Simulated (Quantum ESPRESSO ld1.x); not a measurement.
Results of a calculation; reference values are marked as such.
Question: Species: Lr18+. Configuration: [Hg] 5f5. Level of theory: Dirac Kohn-Sham, PW91, spin-unpolarised, spherical densities, point nucleus; open shells fill j = l - 1/2 first (ld1.x of Quantum ESPRESSO 7.5). Some entries of the table are withheld. Estimate them.

orbital  occ.  eigenvalue (Ry)  <r> (bohr)
1s1/2       2      -11337.2844     0.01138
2s1/2       2       -2237.9579         (1)
2p1/2       2       -2164.5913     0.03730
2p3/2       4       -1661.3058     0.04918
3s1/2       2        -605.7108      0.1231
3p1/2       2        -572.7602      0.1149
3p3/2       4        -453.3549      0.1360
3d3/2       4              (2)      0.1165
3d5/2       6              (3)      0.1225
4s1/2       2        -184.7913      0.2648
4p1/2       2        -169.5534      0.2616
4p3/2       4        -136.6035      0.3013
4d3/2       4        -113.4348      0.2940
4d5/2       6        -107.7019      0.3051
4f5/2       6         -77.2279      0.2861
4f7/2       8         -75.6008      0.2913
5s1/2       2         -64.3711      0.5292
5p1/2       2         -57.9325      0.5420
5p3/2       4         -48.8166      0.6169
5d3/2       4         -39.4298      0.6549
5d5/2       6         -38.0048      0.6764
6s1/2       2         -29.1498      0.9980
5f5/2       5              (4)      0.7644
5f7/2       0              (5)      0.7749

Answer: 
(1) 2s1/2 <r> (bohr): 0.04689
(2) 3d3/2 eigenvalue (Ry): -404.3865
(3) 3d5/2 eigenvalue (Ry): -382.0795
(4) 5f5/2 eigenvalue (Ry): -26.8747
(5) 5f7/2 eigenvalue (Ry): -26.5603

Timing: the calculation behind this took 1.9 s on one thread (processor not recorded).
